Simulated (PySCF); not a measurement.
States of one metal complex from SC-NEVPT2 in the d shell, PySCF, above the ground state:

```json
{"2S+1": "5", "degeneracy": "1", "energy / cm⁻¹": "0", "f (electric dipole)": "–"}
{"2S+1": "3", "degeneracy": "2", "energy / cm⁻¹": "14788", "f (electric dipole)": "–"}
{"2S+1": "3", "degeneracy": "1", "energy / cm⁻¹": "17426", "f (electric dipole)": "–"}
{"2S+1": "3", "degeneracy": "1", "energy / cm⁻¹": "19165", "f (electric dipole)": "–"}
{"2S+1": "5", "degeneracy": "1", "energy / cm⁻¹": "19559", "f (electric dipole)": "0"}
{"2S+1": "3", "degeneracy": "1", "energy / cm⁻¹": "21037", "f (electric dipole)": "–"}
{"2S+1": "3", "degeneracy": "2", "energy / cm⁻¹": "21348", "f (electric dipole)": "–"}
{"2S+1": "3", "degeneracy": "1", "energy / cm⁻¹": "21742", "f (electric dipole)": "–"}
{"2S+1": "3", "degeneracy": "1", "energy / cm⁻¹": "22456", "f (electric dipole)": "–"}
{"2S+1": "1", "degeneracy": "1", "energy / cm⁻¹": "22548", "f (electric dipole)": "–"}
{"2S+1": "5", "degeneracy": "2", "energy / cm⁻¹": "22572", "f (electric dipole)": "1.9e-06"}
{"2S+1": "1", "degeneracy": "2", "energy / cm⁻¹": "24432", "f (electric dipole)": "–"}
```

Question: Which of these complexes, all computed at model or optimised geometries, gave the data?
A. [CrCl5]3- (d4, square pyramidal)
B. Mn(OH)3 (d4, trigonal planar)
C. [Fe(NCS)6]4- (d6, octahedral)
D. [Cr(OH)4]2- (d4, square planar)

Answer: D. [Cr(OH)4]2- (d4, square planar) has 5B, then 3E at 14788, 3B at 17426 cm⁻¹ (NEVPT2). The others: Mn(OH)3 (d4, trigonal planar) has 5A', then 5A' at 14918, 5A'' at 17685 cm⁻¹ (NEVPT2); [Fe(NCS)6]4- (d6, octahedral) has 5T2g-like, then 5T2g-like at 29, 5T2g-like at 34 cm⁻¹ (NEVPT2); [CrCl5]3- (d4, square pyramidal) has 5A1, then 5A1 at 9599, 5A2 at 9913 cm⁻¹ (NEVPT2).

On [Cr(OH)4]2-: NEVPT2 lifts 5B from 16285 to 19559 cm⁻¹; on the d shell alone such lifts tend to overshoot.

Time and hardware: 4 timed runs behind this (inputs of 6 to 19 atoms) needed 8.4 s to 2.6 min of wall time each, on one thread of various Arm Neoverse and Intel Xeon processors. The hosts were shared with other jobs.
